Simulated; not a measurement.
Bh V, 103 electrons, occupied as [Rn] 5f14 6d3. Calculated with a radial shooting solver on a logarithmic mesh with Libxc functionals: scalar-relativistic Kohn-Sham, PBE, spin-polarised, spherical densities, point nucleus; open shells are filled with parallel spins first (spin-orbit coupling, left out, can overturn this in heavy ions).

Radial electron density D(r) = 4 pi r^2 rho(r):

| r (bohr) | D(r) (e/bohr) | spin D(r) |
|---|---|---|
| 0.0009991 | 53.22 | -0.000227 |
| 0.001154 | 61.51 | -0.000259 |
| 0.001343 | 71.24 | -0.000296 |
| 0.001564 | 81.93 | -0.000335 |
| 0.001806 | 92.84 | -0.000373 |
| 0.002103 | 105.0 | -0.000414 |
| 0.002448 | 117.4 | -0.000452 |
| 0.002849 | 129.7 | -0.000488 |
| 0.003291 | 140.6 | -0.000517 |
| 0.003831 | 150.8 | -0.000543 |
| 0.00446 | 158.7 | -0.000566 |
| 0.005151 | 163.4 | -0.000588 |
| 0.005996 | 165.0 | -0.000622 |
| 0.006981 | 163.0 | -0.000679 |
| 0.008126 | 157.7 | -0.000780 |
| 0.009385 | 150.9 | -0.000929 |
| 0.01093 | 143.9 | -0.00115 |
| 0.01272 | 139.7 | -0.00138 |
| 0.01469 | 140.9 | -0.00149 |
| 0.0171 | 149.7 | -0.00120 |
| 0.01991 | 166.1 | 0.0000474 |
| 0.02318 | 187.4 | 0.00315 |
| 0.02677 | 206.7 | 0.00893 |
| 0.03116 | 219.4 | 0.0194 |
| 0.03628 | 219.0 | 0.0355 |
| 0.04189 | 206.5 | 0.0559 |
| 0.04877 | 187.7 | 0.0808 |
| 0.05678 | 175.3 | 0.103 |
| 0.0661 | 179.0 | 0.114 |
| 0.07633 | 196.3 | 0.105 |
| 0.08887 | 215.1 | 0.0710 |
| 0.1035 | 216.0 | 0.0211 |
| 0.1195 | 194.6 | -0.0161 |
| 0.1391 | 162.8 | -0.0118 |
| 0.1619 | 145.7 | 0.0515 |
| 0.1885 | 152.9 | 0.141 |
| 0.2177 | 166.3 | 0.183 |
| 0.2534 | 161.1 | 0.132 |
| 0.295 | 129.1 | 0.0275 |
| 0.3407 | 92.00 | 0.000361 |
| 0.3967 | 68.32 | 0.135 |
| 0.4618 | 64.31 | 0.346 |
| 0.5376 | 65.85 | 0.405 |
| 0.6209 | 61.13 | 0.215 |
| 0.7228 | 49.50 | -0.0608 |
| 0.8415 | 37.03 | -0.0626 |
| 0.9718 | 27.77 | 0.376 |
| 1.131 | 20.44 | 1.17 |
| 1.317 | 14.43 | 1.93 |
| 1.533 | 9.345 | 2.28 |
| 1.771 | 5.621 | 2.13 |
| 2.061 | 2.958 | 1.60 |
| 2.4 | 1.391 | 0.972 |
| 2.771 | 0.6046 | 0.499 |
| 3.226 | 0.2147 | 0.197 |
| 3.756 | 0.06135 | 0.0592 |
| 4.373 | 0.01309 | 0.0129 |
| 5.05 | 0.002169 | 0.00216 |
| 5.879 | 0.0002155 | 0.000215 |

D(r) has 5 maxima, at r = 0.00595, 0.0335, 0.0963, 0.228, 0.529 bohr, and minima at 0.0133, 0.0596, 0.166, 0.447 bohr, inside which lie 1.80, 10.62, 30.29, 63.03 electrons.

Timing: the run behind this needed 0.41 s of wall time on one thread (processor not recorded).
